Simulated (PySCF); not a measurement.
Al2(mu-NMe2)2(H)4 (C4H16Al2N2), SMILES C[N](C)[AlH2].C[N](C)[AlH2] (of the two monomers; the molecule is their bridged dimer), neutral, multiplicity 1.

Coordinates come from a ωB97X-D3(BJ)/def2-SVP optimisation. The isomer is the one that the SMILES or the coordinates give; other isomers of the formula were not compared.

Two levels are set side by side: TDA-PBE/def2-SVP (PySCF) and TDA-B3LYP/def2-SVP (PySCF). Vertical, same geometry. The lowest singlet is HOMO→LUMO 100 % with PBE and HOMO→LUMO 99 % with the other functional; states are paired by order. Differences are taken from unrounded values.

```csv
quantity,TDA-B3LYP
lowest singlet excitation (eV),6.26
lowest triplet excitation (TDA) (eV),6.09
first bright state (f over 0.05) (eV),7.51
its oscillator strength,0.06
```

Task: What does TDA-PBE give, and how far is it from TDA-B3LYP? (An estimate is asked for; the answer gives what the named calculation found.)

Result: 
```json
[
 {"quantity": "lowest singlet excitation (eV)", "TDA-PBE": "5.56", "TDA-PBE minus TDA-B3LYP": "-0.70"},
 {"quantity": "lowest triplet excitation (TDA) (eV)", "TDA-PBE": "5.42", "TDA-PBE minus TDA-B3LYP": "-0.68"},
 {"quantity": "first bright state (f over 0.05) (eV)", "TDA-PBE": "6.99", "TDA-PBE minus TDA-B3LYP": "-0.52"},
 {"quantity": "its oscillator strength", "TDA-PBE": "0.08", "TDA-PBE minus TDA-B3LYP": "0.01"}
]
```

Functionals without exact exchange tend to place singlet excitations lower, as here. Differences between two approximate levels are no errors against the true value.

Rough cost on one machine, each run with all the roots and properties that it gave: TDA-B3LYP against TDA-PBE about 2 times.
